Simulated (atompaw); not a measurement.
Logarithmic derivatives: curium, PAW (atompaw)

Cm (Z = 96), PAW, made with atompaw 4.2.0.5 (PBE, scalar-relativistic). Core [Xe] 4f14 5d10, reference 5f8 6s2 6p6 6d0 7s2 7p0. Waves: 6s (bound): rc 2.45 bohr; 7s (bound): rc 2.45 bohr; 6p (bound): rc 2.35 bohr; 7p (bound, empty): rc 2.45 bohr; 6d (bound, empty): rc 0.95 bohr; 6d channel at 2.85 Ry: rc 0.95 bohr; 5f (bound): rc 2.45 bohr; 5f channel at 4.6 Ry: rc 2.45 bohr. Local part: bessel scheme, radius 2.35 bohr. Core correction: smooth core density matched at 2.00 bohr. Augmentation charge: besselshape compensation charge, radius 1.85 bohr; PAW radius 2.45 bohr; waves and projectors: custom rrkj vanderbiltortho.

The phase is arctan(r·u′/u) with u = r·R(r), unwrapped; energies in Ry, scanned from -6 to 5 Ry. A pole is an energy at which the radial function vanishes at the test radius. The pseudo phase is shifted by a multiple of π to meet the all-electron one at the reference energy, and phase errors are pseudo minus all-electron; the curves can meet again beyond the range given. Levels narrower than the energy grid can be missing from the lists of poles.

A narrow feature of the pseudo curve, probably an extra level, lies near 0.32 Ry in the d channel; the grid steps over it, so the window and error are not given (n/a).

Q: For each channel, where are the poles, and over which energies does the pseudopotential scatter like the atom?

A:

```csv
channel,radius (bohr),reference energy (Ry),"poles, all-electron","poles, pseudo",unbroken range about the reference energy with phases within 0.05 rad,phase error 1 Ry above the reference energy (rad)
s,2.45,-0.29,-3.65,"-3.65, 4.58",the whole range,-0.007
p,2.45,-0.07,-1.01,-1.01,below 2.2,-0.001
d,2.45,-0.08,2.16,2.16,n/a,n/a
f,2.45,-0.23,-0.01,0.03,-0.3 to 0.2,+0.079
```

The 6d radius (0.95 bohr) lies inside the outermost node of the all-electron wave (0.98 bohr), which a nodeless pseudo-wave cannot match soundly.

Phases in the d channel:

| E (Ry) | all-electron | pseudo |
| --- | --- | --- |
| -6.00 | 1.397 | 1.397 |
| -5.76 | 1.393 | 1.393 |
| -5.52 | 1.389 | 1.388 |
| -5.28 | 1.384 | 1.384 |
| -5.04 | 1.379 | 1.379 |
| -4.80 | 1.374 | 1.373 |
| -4.56 | 1.368 | 1.368 |
| -4.32 | 1.361 | 1.361 |
| -4.08 | 1.354 | 1.354 |
| -3.84 | 1.347 | 1.346 |
| -3.60 | 1.338 | 1.337 |
| -3.36 | 1.328 | 1.327 |
| -3.12 | 1.317 | 1.316 |
| -2.88 | 1.304 | 1.304 |
| -2.64 | 1.289 | 1.289 |
| -2.40 | 1.271 | 1.271 |
| -2.16 | 1.250 | 1.250 |
| -1.92 | 1.225 | 1.224 |
| -1.68 | 1.192 | 1.192 |
| -1.44 | 1.150 | 1.150 |
| -1.20 | 1.093 | 1.093 |
| -0.96 | 1.013 | 1.012 |
| -0.72 | 0.890 | 0.889 |
| -0.48 | 0.688 | 0.688 |
| -0.24 | 0.338 | 0.338 |
| 0.00 | -0.193 | -0.193 |
| 0.24 | -0.703 | -0.705 |
| 0.48 | -1.025 | -1.022 |
| 0.72 | -1.212 | -1.211 |
| 0.96 | -1.328 | -1.327 |
| 1.20 | -1.406 | -1.406 |
| 1.44 | -1.463 | -1.463 |
| 1.68 | -1.506 | -1.506 |
| 1.92 | -1.541 | -1.541 |
| 2.16 | -1.571 | -1.571 |
| 2.40 | -1.597 | -1.597 |
| 2.64 | -1.620 | -1.620 |
| 2.88 | -1.642 | -1.642 |
| 3.12 | -1.663 | -1.663 |
| 3.36 | -1.684 | -1.684 |
| 3.60 | -1.706 | -1.706 |
| 3.84 | -1.729 | -1.728 |
| 4.08 | -1.754 | -1.754 |
| 4.32 | -1.782 | -1.782 |
| 4.56 | -1.815 | -1.814 |
| 4.80 | -1.855 | -1.853 |

Timing: the atompaw run behind this needed 11 s of wall time on one thread (processor not recorded).
